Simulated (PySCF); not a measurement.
B3LYP has the VWN-RPA correlation part, as in Gaussian. Delta-SCF ions had no search for a lower state. Excitations are Tamm–Dancoff values on a coarser integration grid. The basis has no diffuse functions, so Rydberg states are missing or too high.

## C$_{2}$H$_{3}$NS, SMILES `CSC#N` (charge 0, multiplicity 1)

All values below come from B3LYP-D3(BJ)/def2-TZVP in PySCF 2.14.0.

- HOMO = -7.44 eV
- dipole moment = 4.27 D
- LUMO = -1.11 eV
- HOMO–LUMO gap = 6.33 eV
- S1 excitation (TDA) = 4.92 eV
- S1 oscillator strength = 0.000
- T1 excitation (TDA) = 4.52 eV
- S1–T1 gap (TDA) = 0.41 eV
- vertical ionisation energy (Delta-SCF) = 9.94 eV
- total energy = -531.0289 Ha
- cost = around 70 core-seconds (rough)

```xyz
7

C     -0.9408     0.1801     0.2195
S      0.1047    -0.9295    -0.7878
C      1.6289    -0.3732    -0.3261
N      2.6871    -0.0139    -0.0294
H     -0.7713     1.2155    -0.0626
H     -0.7430     0.0262     1.2767
H     -1.9657    -0.1052    -0.0121
```
Charge 0, spin multiplicity 1.
